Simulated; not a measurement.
Input (r2SCAN/def2-TZVP):

Input:
```yaml
crystal:
  periodic: [false, false, false]
  atoms:
    - {symbol: Lu, position_ang: [0.18190811, 0.11300637, 0.04188786]}
    - {symbol: F, position_ang: [-1.11846589, 0.59716403, -1.23764703]}
    - {symbol: F, position_ang: [-0.31658702, -1.48865873, 0.90719835]}
basis:
  gaussian:
    orbitals: def2-TZVP
hamiltonian:
  xc: {name: r2SCAN}
total_charge: 1
magnetization: {spin_polarized: true, initial_magnetization: 2}
```

End of the output:

```
integrals: 0.10 GiB planned
1066 factors; their error is unknown
mean field: 0.75 GiB planned
mean field evaluation 1: about -39005.2670 eV, gradient 1.6e2 eV
mean field evaluation 2: about -38031.3450 eV, gradient 6.5e2 eV
mean field evaluation 4: about -39006.5378 eV, gradient 1.2e2 eV
mean field evaluation 8: about -39048.8252 eV, gradient 3.0e0 eV
mean field evaluation 16: about -39048.8335 eV, gradient 1.8e-3 eV
mean field evaluation 32: about -39043.4451 eV, gradient 5.8e1 eV
mean field evaluation 64: about -39048.4964 eV, gradient 6.1e-1 eV
mean field evaluation 96: about -39048.7598 eV, gradient 1.1e0 eV
mean field -39048.83349983 eV, -1435.0181628686 hartree, gradient 1.6e-5 eV, S^2 2.006805; 8 other end points of the search recorded, 0 dependent functions left out
reference -39048.83351907 eV, -1435.0181635758 hartree; 31, 29 occupied and 127, 129 virtual orbitals, 1066 factors
Total energy: -39048.83351907 eV, -1435.0181635758 hartree
```

This state (charge 1, triplet) is run at the relaxed geometry of the species with charge 1 and multiplicity 1, and is a spin state other than that species' own.
